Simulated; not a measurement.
Reaction (ligand exchange at a Ge–C bond): `[SiH3][C](=S)[GeH3]` + `N=C=O` → `O=C=[N][GeH3]` + `[SiH3]C=S`

Gas-phase electronic energies from the program, PBE0-D4/def2-TZVP geometries. CCSD(T)/CBS adds triple-zeta CCSD(T) − MP2 to the extrapolated MP2 energy (def2 sets, frozen cores). This one scheme is used for every species. Functionals use def2-TZVPP. B3LYP here is the variant with VWN-RPA as its local correlation; programs differ in this. For Ge outer-core shells are correlated without core-valence functions, which leaves a few kJ/mol of doubt a bond. Scalar relativity is left out up to krypton. One conformer a species, not always the lowest.

CCSD(T)/CBS gives -50.3 kJ/mol.

Task: Another level gave -40.4 kJ/mol. Which?
A. ωB97X-V/def2-TZVPP
B. B3LYP-D4/def2-TZVPP
C. PBE/def2-TZVPP
D. PBE-D4/def2-TZVPP

Result: D. PBE-D4 -40.4, ωB97X-V -57.5, B3LYP-D4 -52.2, PBE -45.0 kJ/mol.

Largest T1 diagnostic among the species: 0.018.

The D4 term adds +7.5 kJ/mol with B3LYP and +4.1 kJ/mol with PBE0; it sums over pairs of atoms, weighted by their polarisabilities, and B3LYP, whose exchange is more repulsive, gets the larger term. From PBE to PBE0 (25 % exact exchange), in def2-TZVPP and without D4, ΔE moves by −7.8 kJ/mol.

CCSD(T)/CBS has its own doubt, a few kJ/mol and more with outer-core shells, so smaller differences from it don't rank the levels.

Wall times of runs on species here (4 to 10 atoms): PBE-D4/def2-TZVPP single point (4 runs), 1.2 to 3.1 s each on 2 to 4 threads; PBE0-D4/def2-TZVP vibrational analysis (3 runs), 16 to 85 s each on 2 threads. They ran on AMD EPYC 7R13 or Arm Neoverse V1 (where recorded). Some hosts were shared, and the program was a development build.
